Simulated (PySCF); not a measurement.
The same groups moved round the core (cyclohexane boryl+boryl). All species are isolated molecules in the gas phase. One relaxed conformer stands for each flexible species; it need not be the lowest. Strings in code marks are SMILES.

The T1 excitation (TDA) from two functionals at the same geometries (B3LYP-D3(BJ)/def2-SVP), both in PySCF: PBE-D3(BJ)/def2-TZVP and B3LYP-D3(BJ)/def2-TZVP. B3LYP has the VWN-RPA correlation part, as in Gaussian. Excitations are Tamm–Dancoff values on a coarser integration grid. The basis has no diffuse functions, so Rydberg states are missing or too high.

```json
[
 {"species": "`BC1(B)CCCCC1`", "PBE-D3(BJ)/def2-TZVP (eV)": "2.99", "B3LYP-D3(BJ)/def2-TZVP (eV)": "3.46"},
 {"species": "`B[C@H]1CC[C@H](B)CC1`", "PBE-D3(BJ)/def2-TZVP (eV)": "4.34", "B3LYP-D3(BJ)/def2-TZVP (eV)": "4.86"},
 {"species": "`B[C@@H]1CCC[C@@H](B)C1`", "PBE-D3(BJ)/def2-TZVP (eV)": "4.08", "B3LYP-D3(BJ)/def2-TZVP (eV)": "4.68"},
 {"species": "`B[C@@H]1CCCC[C@@H]1B`", "PBE-D3(BJ)/def2-TZVP (eV)": "4.16", "B3LYP-D3(BJ)/def2-TZVP (eV)": "4.74"}
]
```

Over these rows, drawn at random from the members with no instability flagged (it was tested for open shells, ions and some series alone), PBE minus B3LYP-D3(BJ): mean -0.54 eV, from -0.60 eV to -0.47 eV.
